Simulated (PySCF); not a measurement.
Input for PySCF:
```python
from pyscf import gto, scf, dft

mol = gto.Mole()
mol.atom = '''
    Si   -1.89075624   -0.55134467   -0.03613241
    F    -2.62306253    0.60562637   -0.80658606
    O    -0.27795938    0.03031059    0.19504666
    Si    1.23885703    0.46527938    0.13884502
    F     1.94261692    0.27978703    1.29975061
    F     1.97847845   -0.48263583   -0.93993053
    H    -2.42584509   -0.50215689    1.38715391
    H    -1.73195840   -1.86673063   -0.69832163
    H     1.28429049    1.87305451   -0.42985007
'''
mol.basis = '6-31g'
mol.verbose = 3
mol.build()

mf = dft.RKS(mol)
mf.xc = 'b3lyp'
mf.kernel()
g = mf.nuc_grad_method()
grad = g.kernel()
```

Q: What HOMO energy does B3LYP/6-31G, gradient (PySCF) give?

A: -9.28 eV

Q: Predict the HOMO-LUMO gap from B3LYP/6-31G, gradient.

A: 8.99 eV

Q: What number of basis functions does B3LYP/6-31G, gradient give?

A: 68

Q: Give the dipole moment at the level B3LYP/6-31G, gradient.

A: 2.45 D

Q: What is the computed Mulliken (on the basis functions themselves) charges in atom order (B3LYP/6-31G, gradient)?

A: Si1 1.23, F2 -0.44, O3 -0.95, Si4 1.47, F5 -0.44, F6 -0.46, H7 -0.12, H8 -0.12, H9 -0.16

Q: What nuclear repulsion energy does B3LYP/6-31G, gradient give?

A: 404.4226 Eh
